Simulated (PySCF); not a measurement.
## TDDFT excited states: C5H9NSi

Species: C₅H₉NSi.
Atom-mapped SMILES: `[CH2:1]=[CH:2][C:3](=[CH2:4])/[CH:5]=[N:6]/[SiH3:7]` (hydrogens: H8, H9 on C1; H10 on C2; H11, H12 on C4; H13 on C5; H14, H15, H16 on Si7)

Geometry (GFN2-xTB, Å), atoms numbered from 1 in this order:
```
atom  x, y, z in Å
C1    -1.644    1.469    0.001
C2    -1.863    0.168   -0.139
C3    -0.860   -0.892   -0.103
C4    -1.229   -2.166   -0.315
C5     0.556   -0.635    0.169
N6     1.030    0.472    0.525
Si7    2.602    1.026    0.929
H8    -0.657    1.860    0.171
H9    -2.456    2.176   -0.049
H10   -2.872   -0.190   -0.311
H11   -2.255   -2.435   -0.503
H12   -0.518   -2.975   -0.298
H13    1.186   -1.529    0.046
H14    3.697    0.049    0.855
H15    2.831    2.110   -0.025
H16    2.444    1.502    2.302
```

Theory: PySCF, TDDFT CAM-B3LYP/def2-SVPD, vertical, gas phase, core orbitals frozen in the response.

```tsv
state	E (eV)	E (hartree)	f	main configurations (H = HOMO, L = LUMO)
S1	3.72	0.1366	0.0003	H-1→L (58%), H→L (29%)
S2	5.11	0.1878	0.274	H→L (62%), H-1→L (30%)
S3	5.71	0.2097	0.0032	H-1→L+1 (47%), H→L+1 (37%)
S4	6.20	0.2279	0.156	H-2→L (28%), H→L+1 (24%), H-1→L+1 (20%)
S5	6.32	0.2322	0.105	H-1→L+2 (40%), H→L+2 (23%), H→L+1 (15%)
S6	6.48	0.2382	0.455	H-2→L (63%), H→L+1 (15%), H-1→L+1 (11%)
S7	6.81	0.2503	0.0022	H→L+2 (40%), H→L+4 (24%), H-1→L+2 (22%)
S8	7.27	0.2672	0.0009	H→L+4 (36%), H→L+2 (15%), H-1→L+2 (11%)
```

Triplets, Tamm–Dancoff:

```
state  E (eV)  λ (nm)  main configurations (H = HOMO, L = LUMO)
   T1    2.99   414.7                    H→L (72%), H-1→L (12%)
   T2    3.25   381.5                    H-1→L (69%), H→L (12%)
   T3    4.28   289.8   H→L+1 (37%), H-2→L (35%), H-1→L+1 (12%)
```

The lowest singlet lies at 3.72 eV (334 nm, ultraviolet) and is dark (f under 0.0005); its leading configuration is HOMO-1→LUMO (58%). The most intense listed level is S6 at 6.48 eV (191 nm, f = 0.455), 2.77 eV above S1. Löwdin shares by element: HOMO carbon 49% or more, nitrogen 18% (atoms not listed hold the other 33%); LUMO carbon 58% or more, nitrogen 17% (atoms not listed hold the other 26%). Weighted by f, the mean energy of these states is 6.04 eV. Orbital energies (eV): HOMO-3 -11.05, HOMO-2 -9.86, HOMO-1 -8.32, HOMO -8.15, LUMO -0.60, LUMO+1 0.96, LUMO+2 1.19. Of the 8 states listed, 4 reach f = 0.01 and 1 stays under 0.0005. No computed singlet lies in the visible range (380 to 750 nm); the lowest, at 334 nm, stands 0.45 eV above its violet end (3.26 eV); a Tamm–Dancoff triplet lies at 415 nm, without intensity as long as spin–orbit coupling is left out. The window holds the lowest 8 singlets.

On Arm Neoverse V1, one thread, shared host, this took 48 s of wall time.

One conformer stands for the species.
